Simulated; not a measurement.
`BCC(N)F` + `F[BH][AlH2]` → `NC(F)[B](F)[AlH2]` + `BC`  (formal exchange of groups at a C–C bond)

Computed with an electronic-structure code on PBE0-D4/def2-TZVP structures; ΔE is electronic, products minus reactants. CCSD(T)/CBS adds triple-zeta CCSD(T) − MP2 to the extrapolated MP2 energy (def2 sets, frozen cores). This one scheme is used for every species. Functionals use def2-TZVPP. B3LYP here is the variant with VWN-RPA as its local correlation; programs differ in this. Each species was taken in one conformer, which may not be the lowest. Close contacts that the SMILES don't draw, and that count in the energies: Al···N 2.15 Å in `NC(F)[B](F)[AlH2]`.

```csv
level,ΔE (kJ/mol),difference from CCSD(T)/CBS
PBE-D4,-72.4,-8.6
r2SCAN-D4,-73.2,-9.4
PBE0-D4,-71.5,-7.7
B3LYP-D4,-62.2,1.6
ωB97X-V,-63.9,-0.1
ωB97M-V,-68.6,-4.8
B2PLYP,-60.0,3.8
PBE,-69.9,-6.1
r2SCAN,-72.7,-8.9
PBE0,-69.4,-5.6
B3LYP,-58.0,5.8
HF/def2-TZVPP,-44.3,19.5
MP2/def2-TZVPP,-63.9,-0.1
SCS-MP2/def2-TZVPP,-59.2,4.6
CCSD/def2-TZVPP,-61.6,2.2
CCSD(T)/def2-TZVPP,-64.4,-0.6
HF/def2-QZVPP,-43.6,20.2
MP2/def2-QZVPP,-63.4,0.4
SCS-MP2/def2-QZVPP,-58.8,5.0
HF/CBS(def2),-43.5,20.3
MP2/CBS(def2),-63.3,0.5
CCSD/CBS(def2),-61.0,2.8
CCSD(T)/CBS,-63.8,0
```

Largest T1 diagnostic among the species: 0.014.

The D4 term adds −4.2 kJ/mol with B3LYP and −2.1 kJ/mol with PBE0; it sums over pairs of atoms, weighted by their polarisabilities, and B3LYP, whose exchange is more repulsive, gets the larger term. In def2-TZVPP, CCSD(T) changes the Hartree–Fock value by −20.2 kJ/mol (the triples alone add −2.8 kJ/mol) and MP2 changes it by −19.7 kJ/mol.

CCSD(T)/CBS has its own doubt, a few kJ/mol and more with outer-core shells, so smaller differences from it don't rank the levels.

Wall-clock times of runs on species here (6 to 12 atoms): PBE0-D4/def2-TZVPP single point (4 runs), 1.3 to 3.8 s each; B3LYP-D4/def2-TZVPP single point (4 runs), 1.8 to 6 s each; B97M-V/def2-TZVPP single point (3 runs), 3.1 to 12 s each; wB97M-V/def2-TZVPP single point (4 runs), 3.8 to 14 s each; MP2/def2-QZVPP single point (3 runs), 6 to 29 s each; CCSD(T)/def2-TZVPP single point (4 runs), 7 s to 4.6 min each. They ran on 2 to 4 threads of Arm Neoverse V1 (where recorded). Some hosts were shared with other jobs. The program was a development build.
